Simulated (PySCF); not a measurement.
## Spinor energies of Fr⁸⁵⁺ (francium, charge +85)

Start: 1s2. Calculated with PySCF 2.14 in an even-tempered Gaussian basis (15 s from 36 bohr⁻², ratio 2.6; 13 p from 47 bohr⁻², ratio 2.6; 6 d from 49 bohr⁻², ratio 2.8; 3 f from 2000 bohr⁻², ratio 2.8): generalised Hartree-Fock with the X2C-1e Hamiltonian and a Gaussian nucleus; spin-orbit coupling (SO) screened by Boettger's factors.

| spinor shell | electrons | ε, screened SO (eV) | weight of nominal j (screened SO) | rms radius, screened SO (bohr) |
| --- | --- | --- | --- | --- |
| 1s1/2 | 2 | -114161.4 | 1.000 | 0.0165 |

| quantity | screened SO |
| --- | --- |
| E (hartree) | -8460.95630 |
| M_J | 0 |
| ⟨J²⟩ | 0.000 |
| ⟨L²⟩ | 0.000 |
| ⟨S²⟩ | 0.000 |

Breit and QED terms are absent; they matter most for the inner s and p1/2 levels.

Densities and radii are taken from the X2C orbitals without a picture-change correction, which distorts them close to the nucleus.
